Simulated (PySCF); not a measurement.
**Radial density of Hs⁶⁵⁺ (hassium, charge +65)**

UHF, [Kr] 4d7, high-spin 4F determinant. All numbers are calculated (PySCF 2.14, the non-relativistic Hamiltonian (point nucleus), in an uncontracted even-tempered set (17 s from 11 bohr⁻², ratio 2.5; 11 p from 14 bohr⁻², ratio 2.5; 8 d from 14 bohr⁻², ratio 2.5; 4 f from 64 bohr⁻², ratio 2.7; 3 g from 95 bohr⁻², ratio 2.7)).

| r (bohr) | 4πr²ρ (e/bohr) | 4πr²(ρα − ρβ) |
| --- | --- | --- |
| 0.000253 | 0.6975 | 0.0000 |
| 0.000426 | 1.901 | 0.0000 |
| 0.000716 | 5.051 | 0.0000 |
| 0.00120 | 12.86 | 0.0000 |
| 0.00203 | 30.48 | -0.0001 |
| 0.00341 | 64.06 | -0.0002 |
| 0.00573 | 110.5 | -0.0001 |
| 0.00965 | 140.7 | 0.0036 |
| 0.0162 | 133.2 | 0.0543 |
| 0.0273 | 162.8 | 0.5580 |
| 0.0459 | 204.4 | 3.2904 |
| 0.0772 | 177.4 | 6.5973 |
| 0.130 | 158.2 | -0.0035 |
| 0.218 | 84.59 | 14.2804 |
| 0.367 | 31.27 | 5.1167 |
| 0.618 | 0.2836 | 0.0538 |

A non-relativistic calculation at this Z misses sizeable relativistic shifts. Spin-orbit coupling is strong in this species (close to jj coupling), so the high-spin LS determinant is a model state, not a physical level.

(1) Where is the radial spin density 4πr²(ρα − ρβ) most negative, and why is it negative at all?

Results:

(1) Around r = 0.130 bohr, down to -0.0035 e/bohr: exchange with the open shell polarises the paired shells in an unrestricted calculation.
